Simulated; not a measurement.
Results of a calculation; reference values are marked as such.
Ds5+, 105 electrons, occupied as [Rn] 5f14 6d(3/2: 4, 5/2: 1). Level of theory: Dirac Kohn-Sham, relativistic LDA (MacDonald-Vosko exchange, VWN5 correlation), spin-unpolarised, spherical densities, finite nucleus; Fermi nuclear charge, rms radius 6.05 fm (estimated from 0.836 A^(1/3) + 0.57 fm) (a radial shooting solver on a logarithmic mesh with Libxc functionals).

Spin-orbit splittings of the eigenvalues, e(l+1/2) - e(l-1/2), with zeta = 2 splitting/(2l+1) and mean radii in bohr:

| shell | occ. | splitting (eV) | zeta (eV) | <r> j=l-1/2 | <r> j=l+1/2 |
|---|---|---|---|---|---|
| 2p | 6 | 9592 | 6395 | 0.03278 | 0.04572 |
| 3p | 6 | 2313 | 1542 | 0.1026 | 0.1257 |
| 3d | 10 | 408.1 | 163.2 | 0.1071 | 0.1135 |
| 4p | 6 | 654.8 | 436.5 | 0.2334 | 0.2758 |
| 4d | 10 | 108.7 | 43.48 | 0.2672 | 0.2786 |
| 4f | 14 | 31.88 | 9.110 | 0.2579 | 0.2632 |
| 5p | 6 | 185.5 | 123.7 | 0.4803 | 0.5651 |
| 5d | 10 | 26.75 | 10.70 | 0.6000 | 0.6262 |
| 5f | 14 | 5.397 | 1.542 | 0.7414 | 0.7594 |
| 6p | 6 | 37.32 | 24.88 | 1.046 | 1.265 |
| 6d | 5 | 3.482 | 1.393 | 1.565 | 1.642 |

Timing: the calculation behind this took 0.16 s of wall time on one thread (processor not recorded).
